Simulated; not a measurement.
KC₄. Total charge 0; doublet. Geometry r2SCAN-D4/def2-SVP; atoms count from 1.

```xyz
5

K     0.0845   -1.1753   -1.6824
C     0.2549   -0.1045    0.9156
C    -0.2171    0.9135    0.1806
C     0.6113   -1.2670    1.3401
C    -0.7335    1.6334   -0.7540
```

The structure comes from a short search, and lower isomers may exist.

(1) Estimate the Mulliken populations from the PBE0/def2-TZVP orbitals of the program.

(2) Where does the spin sit?

(3) And the Mayer bond orders between heavy atoms (over 0.3)?

## Answers

(1) 
```csv
atom,charge (e),spin (α − β)
K1,0.82,0.00
C2,0.04,0.11
C3,0.04,0.11
C4,-0.46,0.39
C5,-0.46,0.39
```
Mulliken values depend strongly on the basis.

(2) Summed by element: K 0.00, C 1.00, of 1 unpaired in all. Largest on single atoms: C5 0.39, C4 0.39, C2 0.11.

(3) C2–C3 1.63 (1.34 Å); C2–C4 1.75 (1.29 Å); C3–C5 1.75 (1.29 Å).
